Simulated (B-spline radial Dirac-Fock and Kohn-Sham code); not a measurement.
## Lr⁺: K-LL lines in intermediate coupling

System: the Lr⁺ ion in the configuration [Rn] 5f13 7s2 7p1 (not the ground configuration).

The run's input, task.json:

```json
{"items": [{
  "Z": 103,
  "q": 1,
  "cfg": [[1, 0, 2], [2, 0, 2], [2, 1, 6], [3, 0, 2], [3, 1, 6], [3, 2, 10], [4, 0, 2], [4, 1, 6], [4, 2, 10], [4, 3, 14], [5, 0, 2], [5, 1, 6], [5, 2, 10], [5, 3, 13], [6, 0, 2], [6, 1, 6], [7, 0, 2], [7, 1, 1]],
  "A": 266,
  "rrms": 5.9465,
  "do": ["binding", "quiet", "double"]
}]}
```

Command: `python xray_run.py task.json out`

Level of theory: Dirac-Fock ΔSCF + Breit + QED; a B-spline atomic structure program. The two-hole levels come from diagonalising the Coulomb interaction among the jj configurations; intensities are independent-particle Coulomb rates. Kinetic energies are from the vacuum level. Correlation and solid-state effects are left out. Open outer shells are spectators and are not coupled to the holes. The rates lack the Breit term, which in heavy atoms raises K-L1L1 and K-L1L2. Labels follow the leading weight; the literature often keeps the label of the LS limit.

| kinetic energy (eV) | J | leading jj holes (weight) | leading LS term (weight) | intensity (%) |
| --- | --- | --- | --- | --- |
| 92345.4 | 0 | L1L1 (1.00) | ¹S0 (1.00) | 18.8 |
| 93332.2 | 1 | L1L2 (1.00) | ³P1 (0.65) | 28.4 |
| 93394.6 | 0 | L1L2 (1.00) | ³P0 (1.00) | 5.9 |
| 94188.1 | 0 | L2L2 (1.00) | ³P0 (0.66) | 2.2 |
| 100077.5 | 1 | L1L3 (1.00) | ¹P1 (0.65) | 9.0 |
| 100206.1 | 2 | L1L3 (1.00) | ³P2 (1.00) | 3.2 |
| 101058.5 | 2 | L2L3 (1.00) | ¹D2 (0.67) | 25.5 |
| 101093.9 | 1 | L2L3 (1.00) | ³P1 (1.00) | 0.3 |
| 107795.6 | 0 | L3L3 (1.00) | ¹S0 (0.66) | 0.5 |
| 107870.9 | 2 | L3L3 (1.00) | ³P2 (0.67) | 6.2 |

The strongest line, by its leading LS label ³P1, lies at 93332.2 eV. The mean weight of the leading component is 1.00 in jj and 0.80 in LS coupling, so jj labels describe these levels better.

Values without a named source are computed, but for edge energies of neutral atoms, which are taken from tables.
